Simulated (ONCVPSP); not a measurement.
## Am: what ONCVPSP 4.0.1 does with a changed input

Command:

```bash
oncvpsp.x < Am.dat > Am.out
```

Input:

```
# ATOM AND REFERENCE CONFIGURATION
# atsym  z   nc   nv     iexc    psfile
  Am 95.00   13    4        4      upf
#
#   n    l    f
    1    0    2.00
    2    0    2.00
    2    1    6.00
    3    0    2.00
    3    1    6.00
    3    2   10.00
    4    0    2.00
    4    1    6.00
    4    2   10.00
    4    3   14.00
    5    0    2.00
    5    1    6.00
    5    2   10.00
    5    3    7.00
    6    0    2.00
    6    1    6.00
    7    0    1.50
#
# PSEUDOPOTENTIAL AND OPTIMIZATION
# lmax
    3
#
#   l,   rc,      ep,       ncon, nbas, qcut
    0    2.65    0.00    4    8    3.50
    1    1.75    0.00    5    8    4.30
    2    2.05    0.07    5    8   18.00
    3    1.50    0.00    5   10   12.80
#
# LOCAL POTENTIAL
# lloc, lpopt,  rc(5),   dvloc0
    4    5    1.50   -1.00
#
# VANDERBILT-KLEINMAN-BYLANDER PROJECTORs
# l, nproj, debl
    0    2    3.60
    1    2    3.00
    2    2    1.40
    3    2    2.80
#
# MODEL CORE CHARGE
# icmod, fcfact, rcfact
    3    4.25    1.60
#
# LOG DERIVATIVE ANALYSIS
# epsh1, epsh2, depsh
   -3.00    5.00    0.02
#
# OUTPUT GRID
# rlmax, drl
    6.00    0.01
#
# TEST CONFIGURATIONS
# ncnf
    4
# nvcnf
#   n    l    f
    4
    5    3    7.00
    6    0    2.00
    6    1    6.00
    7    0    2.00
#
    4
    5    3    7.00
    6    0    2.00
    6    1    6.00
    7    0    1.00
#
    4
    5    3    7.00
    6    0    2.00
    6    1    6.00
    7    0    0.00
#
    5
    5    3    6.00
    6    0    2.00
    6    1    6.00
    7    0    2.00
    6    2    1.00
#
```

Output (end):

```
    Energy error per electron        Cutoff
         Ha          eV             Ha
         0.01000     0.27211       11.89
         0.00100     0.02721       48.50
         0.00010     0.00272       60.55
         0.00001     0.00027       67.86

Calculating optimized projector #   2

 for l=   1

    Fraction of norm inside rc  0.079213
    Optimizing pswf for qcut=   4.29 a_B^-1,  ecut=   9.22 Ha
    Residual kinetic energy error=  2.33D-02 Ha

    Energy error per electron        Cutoff
         Ha          eV             Ha
         0.01000     0.27211       11.34
         0.00100     0.02721       39.73
         0.00010     0.00272       78.20
         0.00001     0.00027       89.04

WARNING wellstate: moderately localized bound state found for n= 6 l=  2
WARNING scattering state with energy  0.05000000
WARNING will be used for the first projector

   Wellstate for l =  2  n =  7
     eigenvalue =   0.0500
     asymptotic potential =   0.5500
     half-point radius = 14.6206

   Wellstate for l =  2  n =  7
     eigenvalue =   1.4500
     asymptotic potential =   1.9500
     half-point radius =  3.2721

Calculating optimized projector #   1

 for l=   2

    Fraction of norm inside rc  0.062367
    Optimizing pswf for qcut=  18.01 a_B^-1,  ecut= 162.14 Ha
    Residual kinetic energy error=  8.76D-13 Ha
 ERROR pspot:  first pseudo wave function has node,          program will stop
 ERROR pspot: try changing psp parameters for this l
```

Question: This input was made by a single change from one that runs to its end. What was changed?

Answer: The change: qcut of l = 2 set to 18.00. The program stops during the generation: "ERROR pspot: first pseudo wave function has node, program will stop". Messages: WARNING scattering state with energy 0.05000000; WARNING wellstate: moderately localized bound state found for n= 6 l= 2; WARNING will be used for the first projector.

Timing: of two timed runs behind this (1 unconverged or failed), the shorter lasted 1.6 s of wall time and the longer 8.8 s, on one thread (processor not recorded).
